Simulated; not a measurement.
All-electron atom: Ra61+ in [Ar] 3d9 (the NIST ground configuration). Method: non-relativistic Kohn-Sham, LB94 model potential, spin-polarised, spherical densities, point nucleus; open shells are filled with parallel spins first (spin-orbit coupling, left out, can overturn this in heavy ions); relativity is left out, which matters for an element this heavy; computed with a radial shooting solver on a logarithmic mesh with Libxc functionals.

Unscreened Slater integrals over Kohn-Sham orbitals (hartree). They are taken over the spin-up orbitals.

F0(3d,3d): 6.3233
F2(3d,3d): 3.2715
F4(3d,3d): 2.1167
F0(3d,3p): 5.7581
F2(3d,3p): 2.7476
G1(3d,3p): 2.8398
G3(3d,3p): 1.9223
F0(3d,3s): 5.5560
G2(3d,3s): 2.0006
F0(3p,3p): 5.4273
F2(3p,3p): 2.7391
F0(3p,3s): 5.2609
G1(3p,3s): 3.3564
F0(3s,3s): 5.1267

Derived for the open shells (J is the average intra-shell exchange parameter used in DFT+U). 3d: Racah B = F2/49 - 5 F4/441 = 0.04277 hartree, C = 35 F4/441 = 0.1680 hartree, C/B = 3.93, F4/F2 = 0.647, J = (F2 + F4)/14 = 0.3849 hartree.

Cost: the run behind this needed 0.17 s of wall time on one thread (processor not recorded).
